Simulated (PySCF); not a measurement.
**NMR parameters of W(SbH3)(CO)5**

W(SbH3)(CO)5, C5H3O5SbW, point group C1.

Geometry:
```json
{"atom": "W1", "x (Å)": "0.004", "y (Å)": "-0.001", "z (Å)": "-0.560"}
{"atom": "Sb2", "x (Å)": "-0.010", "y (Å)": "-0.012", "z (Å)": "2.219"}
{"atom": "H3", "x (Å)": "1.355", "y (Å)": "-0.534", "z (Å)": "3.088"}
{"atom": "H4", "x (Å)": "-1.148", "y (Å)": "-0.944", "z (Å)": "3.072"}
{"atom": "H5", "x (Å)": "-0.253", "y (Å)": "1.427", "z (Å)": "3.092"}
{"atom": "C6", "x (Å)": "0.017", "y (Å)": "0.003", "z (Å)": "-2.567"}
{"atom": "O7", "x (Å)": "0.023", "y (Å)": "0.006", "z (Å)": "-3.715"}
{"atom": "C8", "x (Å)": "2.067", "y (Å)": "-0.007", "z (Å)": "-0.552"}
{"atom": "O9", "x (Å)": "3.212", "y (Å)": "-0.011", "z (Å)": "-0.559"}
{"atom": "C10", "x (Å)": "-2.058", "y (Å)": "0.001", "z (Å)": "-0.579"}
{"atom": "O11", "x (Å)": "-3.203", "y (Å)": "0.002", "z (Å)": "-0.604"}
{"atom": "C12", "x (Å)": "0.000", "y (Å)": "2.061", "z (Å)": "-0.560"}
{"atom": "O13", "x (Å)": "-0.009", "y (Å)": "3.206", "z (Å)": "-0.570"}
{"atom": "C14", "x (Å)": "-0.009", "y (Å)": "-2.063", "z (Å)": "-0.570"}
{"atom": "O15", "x (Å)": "-0.021", "y (Å)": "-3.209", "z (Å)": "-0.590"}
```

GIAO calculations in PySCF 2.14 on the PBE0-D3(BJ)/def2-SVP structure: isolated species, scalar relativity only through the core potential, equivalent atoms averaged; basis pcSseg-1 (def2-TZVP on Sb, def2-TZVP on W).

Problem. Give the isotropic shieldings (ppm) with KT2, PBE0.

Solution. 
```
             atoms                   environment    KT2   PBE0
                O7            oxygen bonded to C  -67.4  -83.7
    O9/O11/O13/O15            oxygen bonded to C  -61.0  -79.2
                C6         carbon bonded to O, W  -14.0  -35.3
    C8/C10/C12/C14         carbon bonded to O, W   -8.6  -30.5
          H3/H4/H5  hydrogen on a Sb bonded to W  26.39  26.52
HOMO–LUMO gap (eV)                             –   3.22   4.77
```

Problem. And the chemical shifts, against references computed in the same way?

Solution. 
```
         atoms  nucleus, reference    KT2   PBE0
            O7            ¹⁷O, H2O  398.0  418.2
O9/O11/O13/O15            ¹⁷O, H2O  391.7  413.7
            C6            ¹³C, TMS  197.2  219.7
C8/C10/C12/C14            ¹³C, TMS  191.8  214.9
      H3/H4/H5             ¹H, TMS   4.78   4.75
```

Problem. Which part of the shielding of O7 depends on the functional?

Solution. Diamagnetic: KT2 401, PBE0 400 ppm; paramagnetic: KT2 -469, PBE0 -484 ppm. The diamagnetic part, set mainly by inner electrons, hardly moves; the paramagnetic part goes with low-lying magnetically allowed excitations and carries the spread.

Sb, W is described by an effective core potential, so it has no shielding of its own here; spin–orbit effects on the atoms bonded to it, which can be large, are absent, and the values of these neighbours are rough. Unscaled 17O shifts of doubly bonded oxygen tend to come out too high, by tens of ppm or more. Experimental scales use liquid or dissolved standards, which lie at an offset from isolated H2O (liquid H2O: subtract about 36 ppm).

Timing: of two timed runs behind this (inputs of 15 atoms), the shorter took 3.3 min of wall time and the longer 3.7 min, on one thread of Arm Neoverse N1. The hosts were shared, so the times are rough.
